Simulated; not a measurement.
Results at the PBE0-D4/def2-TZVP geometry: HOMO–LUMO gap (ωB97M-V/def2-TZVPP) 8.42 eV; HOMO energy (PBE/def2-TZVPP) -4.84 eV; HOMO energy (B3LYP/def2-TZVPP) -5.65 eV.

Which molecule gave them?
A. `CC1=CC(C)=[O+][B-](C)(Cl)O1`
B. `F[B-]1(Cl)OC(C(F)(F)F)=CC(C(F)(F)F)=[O+]1`
C. `O[B-]1(Cl)OC=CC=[O+]1`
D. `CC1=CC(C)=[O+][Sn-]([CH3])[O]1`

D. The others give `CC1=CC(C)=[O+][B-](C)(Cl)O1`: 9.46, -6.16, -7.19; `F[B-]1(Cl)OC(C(F)(F)F)=CC(C(F)(F)F)=[O+]1`: 9.24, -7.50, -8.63; `O[B-]1(Cl)OC=CC=[O+]1`: 9.65, -6.77, -7.83.

B3LYP here is the variant with VWN-RPA as its local correlation; programs differ in this.

Wall time of a run on species here: PBE0-D4/def2-TZVP vibrational analysis, 2.8 min. It ran on 8 threads of AMD EPYC 7B13. Shared host; development build.
